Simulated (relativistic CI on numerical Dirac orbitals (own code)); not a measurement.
Pa4+: resonant inelastic scattering at the N4,5 edge

Computed with this model: Dirac-Coulomb-Breit CI, orbitals from a KLI potential per configuration, model QED, valence Slater integrals scaled by 0.8, Kramers-Heisenberg scattering through one core-hole configuration in a parametric crystal field; configurations [Rn] 5f → [Kr] 4d9 4f14 5s2 5p6 5d10 5f2 6s2 6p6; 300 K; core-hole width 3 eV; summed over polarisations. Incident energies are the highest absorption maxima for each field (at most a few, so the weaker spin-orbit partner edge can be absent), on the computed scale of the free ion. Intensities are in per cent of the strongest line above 0.02 eV; levels within 1 cm⁻¹ are merged; final levels count from the ground level, the first row holds all elastic scattering, lines under 0.4 are left out and each table stops after 24 rows. The scale of the Slater integrals is a model choice and moves the terms in proportion.

Field parameters in Wybourne normalisation; cubic f-shell fields have B⁴₄ = √(5/14) B⁴₀ and B⁶₄ = −√(7/2) B⁶₀. The field is a parameter set, without covalency.

S is read from ⟨S²⟩ = S(S + 1).

D4h, B20 = 7220, B40 = 3190, B44 = 5090, B60 = 1150, B64 = -430 cm⁻¹:

```
Final level (eV)  Degeneracy  Irrep     S  712.7 eV  751.6 eV
           0.000           2     Γ7  0.50    6195.5    1362.3
           0.277           2     Γ7  0.50      80.2     100.0
           0.464           2     Γ6  0.50      39.2      39.5
           0.745           2     Γ6  0.50      23.4      12.3
           0.856           2     Γ7  0.50      11.2       8.0
           1.124           2     Γ7  0.50      14.4       1.2
           1.255           2     Γ6  0.50       3.7       0.2
```

Oh, B40 = 3990, B60 = 2340 cm⁻¹:

| Final level (eV) | Degeneracy | Irrep | S | 712.7 eV | 751.6 eV |
| --- | --- | --- | --- | --- | --- |
| 0.000 | 2 | Γ7 | 0.50 | 2946.1 | 626.5 |
| 0.113 | 4 | Γ8 | 0.50 | 79.0 | 100.0 |
| 0.714 | 2 | Γ7 | 0.50 | 5.1 | 2.7 |
| 0.776 | 4 | Γ8 | 0.50 | 20.8 | 5.7 |
| 0.940 | 2 | Γ6 | 0.50 | 5.5 | 0.2 |

For the first field the strongest loss at the lowest incident energy is the level at 0.28 eV (S = 0.50, against 0.50 in the thermal ground state).
